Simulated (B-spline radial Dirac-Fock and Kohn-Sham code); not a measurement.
**Successive ionisation energies of dubnium: Dirac-Fock against NIST**

Calculated with a radial B-spline solver, using Dirac-Fock (average of configuration) total-energy differences with a finite nucleus, the Breit interaction including its frequency dependence, and self-energy and vacuum-polarisation corrections. Each value is the difference of the configuration-average energies of two neighbouring ions in their tabulated ground configurations. No correlation. NIST's values refer to the lowest levels; many for high charge states are themselves semi-empirical or theoretical. Where a p, d or f shell is open in either ion the computed value averages over both j values and all terms, while the table refers to the lowest levels; that difference holds spin-orbit splitting (largest in heavy or highly charged ions), term energies where several electrons share open shells, and correlation, and it can reach 10 % or more.

```csv
ion,configuration,computed (eV),NIST (eV),kind,NIST − computed (eV)
Db³¹⁺,[Xe] 4f14 5d6,995.7,985 ± 4,theoretical,-10.66
Db³²⁺,[Xe] 4f14 5d5,1033.8,1022 ± 4,theoretical,-11.79
Db³³⁺,[Xe] 4f14 5d4,1072.3,1089 ± 5,theoretical,+16.70
Db³⁴⁺,[Xe] 4f14 5d3,1111.2,1126 ± 5,theoretical,+14.81
Db³⁵⁺,[Xe] 4f14 5d2,1150.5,1168 ± 5,theoretical,+17.54
Db⁵⁹⁺,[Kr] 4d10,4018.4,3975 ± 7,theoretical,-43.43
Db⁶⁰⁺,[Kr] 4d9,4105.6,4057 ± 10,theoretical,-48.57
Db⁶¹⁺,[Kr] 4d8,4193.3,4145 ± 12,theoretical,-48.35
Db⁶²⁺,[Kr] 4d7,4281.7,4237 ± 15,theoretical,-44.75
Db⁶³⁺,[Kr] 4d6,4370.8,4326 ± 19,theoretical,-44.78
Db⁶⁴⁺,[Kr] 4d5,4460.4,4411 ± 24,theoretical,-49.44
Db⁶⁵⁺,[Kr] 4d4,4550.7,4620 ± 30,theoretical,+69.26
Db⁶⁶⁺,[Kr] 4d3,4641.7,4710 ± 40,theoretical,+68.34
Db⁶⁷⁺,[Kr] 4d2,4733.2,4810 ± 40,theoretical,+76.78
```
